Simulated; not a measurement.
Reactions of AlH5O2Si, SMILES `[OH][Al]([OH])[SiH3]`.

Calculated with an electronic-structure code (gas phase, PBE0-D4/def2-TZVP geometries, no zero-point term in ΔE). CBS: MP2 limit from def2 TZ/QZ plus the TZ coupled-cluster correction, frozen cores. This one scheme is used for every species. Functionals use def2-TZVPP. def2 core potentials past Kr. For Br, Sn outer-core shells are correlated without core-valence functions, which leaves a few kJ/mol of doubt a bond. Scalar relativity is left out up to krypton. Each species was taken in one conformer, which may not be the lowest.

| reaction | ωB97M-V (kJ/mol) | CCSD(T)/CBS(def2) (kJ/mol) |
| --- | --- | --- |
| `[OH][Al]([OH])[SiH3]` + `C=O` → `O=[CH][Al]([OH])[SiH3]` + H₂O | 157 | 157 |
| `[OH][Al]([OH])[SiH3]` + `C[NH][SnH2][NH]C` → `C[NH][Al]([OH])[OH]` + `C[NH][SnH2][SiH3]` | -104 | -99 |
| `[OH][Al]([OH])[SiH3]` + `C=C(N)Br` → `C=C(Br)N[SiH3]` + `[OH][AlH][OH]` | -46 | -43 |
| `[OH][Al]([OH])[SiH3]` + `C=C` → `C=[CH][Al]([OH])[OH]` + SiH₄ | -6 | 0 |

Largest T1 diagnostic: 0.016, for `O=[CH][Al]([OH])[SiH3]`.

Wall-clock times of runs on species here: CCSD(T)/def2-TZVPP single point (13 runs), 0.3 s to 5.9 min each. They ran on 2 to 4 threads of various AMD EPYC, Arm Neoverse and Intel Xeon processors (where recorded), plus one NVIDIA H100 GPU for one of the runs. Some shared hosts and GPUs; development build.
